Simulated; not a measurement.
`CC[O][AlH2]`, charge 0, multiplicity 1.

Q: Give a relaxed structure at PBE0-D4/def2-TZVP (the Gaussian-basis code of the program). (Estimate.)

A: Computed: 
Cartesian coordinates in Å:
```
C 0.8094 -1.0435 -0.9614
C 0.6402 -0.3196 0.3554
O 0.0004 0.9149 0.1709
Al -1.4781 1.5494 0.6774
H 1.3671 -0.4244 -1.6671
H 1.3525 -1.9811 -0.8172
H -0.1622 -1.2758 -1.4047
H 1.6239 -0.1356 0.8042
H 0.0804 -0.9526 1.0592
H -2.4285 0.6476 1.5704
H -1.8052 3.0207 0.2130
```
This is one stationary point; other conformers may exist.

Wall-clock times of runs on this molecule (11 atoms): PBE0-D4/def2-TZVP relaxation, 45 s; PBE0-D4/def2-TZVP vibrational analysis, 3.3 min. They ran on 2 threads (processor not recorded). The program was a development build.
